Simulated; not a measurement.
Question: Charge is removed step by step from the 4d level of the lanthanum ion La6+, starting from [Kr] 4d10 5s2 5p3. Level of theory: scalar-relativistic Kohn-Sham, SCAN, spin-unpolarised, spherical densities, finite nucleus; meta-GGA in the generalised Kohn-Sham scheme; Fermi nuclear charge, rms radius 4.855 fm (a radial shooting solver on a logarithmic mesh with Libxc functionals). At the starting occupation the eigenvalue is -174.11 eV. Estimate the energy to remove one whole electron from this level, the eigenvalue at the end, and how far E(n) bends from a straight line.

Answer: Delta-SCF 186.61 eV; final eigenvalue -199.42 eV; the deviation from the straight line is -3.163 eV at 0.5 electron removed, the largest on the grid computed. Slater's transition state (half an electron removed) gives 186.65 eV. Integrating minus the eigenvalue over the occupation (Janak's theorem) gives 186.69 eV. In this scalar-relativistic scheme the density is built from large components alone, so the theorem holds only approximately. The mean slope of the eigenvalue, de/dn, is 25.3 eV per electron.

Time and hardware: 5 timed runs behind this took 0.17 s of wall time each, on one thread (processor not recorded).
